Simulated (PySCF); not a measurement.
Species: C₂H₄B₂Cl₂F₂.
Atom-mapped SMILES: `[F:1][B:2]([F:3])[CH2:4][CH2:5][B:6]([Cl:7])[Cl:8]` (hydrogens: H9, H10 on C4; H11, H12 on C5)

Computed with PBE0-D3(BJ)/def2-SVP geometry optimisation, gas phase (PySCF).

(1) List the bond lengths, angles and torsions at this level.

Answers

(1) 
```tsv
bond	length (Å)	order
F1–B2, B2–F3	1.324	single
B2–C4	1.566	single
C4–C5	1.529	single
C5–B6	1.561	single
B6–Cl7	1.761	single
B6–Cl8	1.749	single
C4–H9, C4–H10	1.104	single
C5–H11, C5–H12	1.106	single
```

Bonds in one row agree within 0.01 Å and their mean is given. Orders are formal, as drawn. A selection of angles:
```tsv
angle	degrees
F1–B2–F3	116.3
F1–B2–C4	122.5
F3–B2–C4	121.0
B2–C4–C5	114.3
C4–C5–B6	115.7
C5–B6–Cl7	120.6
Cl7–B6–Cl8	117.8
```

Torsions: F1–B2–C4–C5 -150°; B2–C4–C5–B6 61° (synclinal); C4–C5–B6–Cl7 -15° (synperiplanar). The mirror-image conformer, all signs reversed, is as good.

B6 (three-coordinate boron) is planar (angles 121.6°, 120.6° and 117.8°, sum 360.0°, 0.01 Å off the plane of its three neighbours). B2 (three-coordinate boron) is planar (angles 122.5°, 121.0° and 116.3°, sum 359.8°, 0.04 Å off the plane of its three neighbours). Of the pairs four or more bonds apart, F3···H11 is among the closest relative to their van der Waals radii: 2.75 Å, 103 % of the sum of Bondi's values.

Point group: C1 (no symmetry element, even within 0.4 Å). No PBE0-D3(BJ)/def2-SVP frequencies stand behind this structure, so it isn't proved a minimum. One conformer, not necessarily the lowest.

On Arm Neoverse V2, one thread, no GPU, shared host, this took 85 s of wall time and 0.55 GiB of memory at its peak. This is the geometry optimisation.
